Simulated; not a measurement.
Consider the substitution at a C–C bond: `C=C(F)C(F)(F)F` + `[NH2][AlH2]` → `C=C(F)[NH][AlH2]` + `FC(F)F`.

Calculated with an electronic-structure code (gas phase, PBE0-D4/def2-TZVP geometries, no zero-point term in ΔE). CCSD(T)/CBS is the MP2 limit (def2-TZVPP, def2-QZVPP) plus CCSD(T) − MP2 in def2-TZVPP, frozen cores. This one scheme is used for every species. Functionals use def2-TZVPP. B3LYP here is the variant with VWN-RPA as its local correlation; programs differ in this. One conformer a species, not always the lowest.

`C=C(F)C(F)(F)F`:

Z-matrix (Å, degrees):
```
C
F 1 1.335
C 1 1.505 2 110.9
F 1 1.332 2 108.1 3 -122.2
F 1 1.335 2 107.4 3 121.4
F 3 1.331 1 111.1 2 59.8
C 3 1.315 1 125.9 2 -120.2
H 7 1.082 3 120.5 1 180.0
H 7 1.079 3 119.9 1 -0.0
```

`[NH2][AlH2]`:

Cartesian coordinates in Å:
```
N 0.060 0.936 -0.006
Al -0.053 -0.827 0.005
H -0.706 1.564 0.178
H 0.900 1.458 -0.197
H -1.461 -1.476 0.328
H 1.259 -1.655 -0.307
```

`C=C(F)[NH][AlH2]`:

```xyz
10

C    -1.653   -1.144    0.246
C    -0.411   -0.677    0.174
F     0.618   -1.491    0.456
N     0.040    0.569   -0.161
Al    1.721    1.202   -0.259
H    -2.494   -0.504    0.022
H    -1.828   -2.170    0.530
H    -0.724    1.193   -0.377
H     1.762    2.722   -0.692
H     2.969    0.301    0.061
```

`FC(F)F`:

Z-matrix (Å, degrees):
```
C
F 1 1.331
F 1 1.331 2 108.5
F 1 1.331 2 108.5 3 -117.7
H 1 1.093 2 110.4 3 121.1
```

Q: Is it downhill or uphill in electronic energy at CCSD(T)/CBS, and by how much? (Estimate.)

A: The calculation gave: Downhill: ΔE = -2.2 kcal/mol.

Q: What do these levels give: r2SCAN-D4, PBE0-D4, ωB97X-V, ωB97M-V, B2PLYP, PBE, r2SCAN, PBE0, B3LYP, CCSD/def2-TZVPP, HF/CBS(def2), CCSD/CBS(def2)? (An estimate is asked.)

A: The calculation gave: r2SCAN-D4 -3.8, PBE0-D4 -4.8, ωB97X-V -3.1, ωB97M-V -2.7, B2PLYP -4.1, PBE -4.6, r2SCAN -3.8, PBE0 -4.8, B3LYP -4.5, CCSD/def2-TZVPP -3.0, HF/CBS(def2) -4.8, CCSD/CBS(def2) -2.4 kcal/mol.

Largest T1 diagnostic among the species: 0.013.

In def2-TZVPP, CCSD(T) changes the Hartree–Fock value by +2.1 kcal/mol (the triples alone add +0.2 kcal/mol) and MP2 changes it by +0.9 kcal/mol.

Wall times of runs on species here (5 to 10 atoms): PBE0-D4/def2-TZVPP single point (4 runs), 0.65 to 2.5 s each; wB97X-V/def2-TZVPP single point (4 runs), 1.8 to 5.5 s each; wB97M-V/def2-TZVPP single point (4 runs), 2.4 to 8 s each; PBE0-D4/def2-TZVP relaxation (4 runs), 3.8 to 22 s each; CCSD(T)/def2-TZVPP single point (4 runs), 4.3 s to 3.3 min each; CCSD(T)/def2-QZVPP single point (2 runs), 44 to 77 s each. They ran on 2 to 4 threads of Arm Neoverse V2 (where recorded). Some hosts were shared, and the program was a development build.
